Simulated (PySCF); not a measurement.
Input for PySCF:
```python
from pyscf import gto, scf, dft

mol = gto.M(
    atom='''
Si    0.00085030    0.00527408    0.92381323
Cl    1.01602194    1.21319412   -0.38826774
Cl   -1.01672219   -1.21753748   -0.37251962
''',
    basis='6-31g*',
    verbose=4,
)

mf = dft.RKS(mol)
mf.xc = 'revpbe'
mf = mf.density_fit(auxbasis='def2-universal-jkfit')
mf.kernel()
```

Q: What does this run give for the dipole moment, HOMO-LUMO gap?

A: 
The dipole moment comes out as 0.79 D and the HOMO-LUMO gap comes out as 3.00 eV.
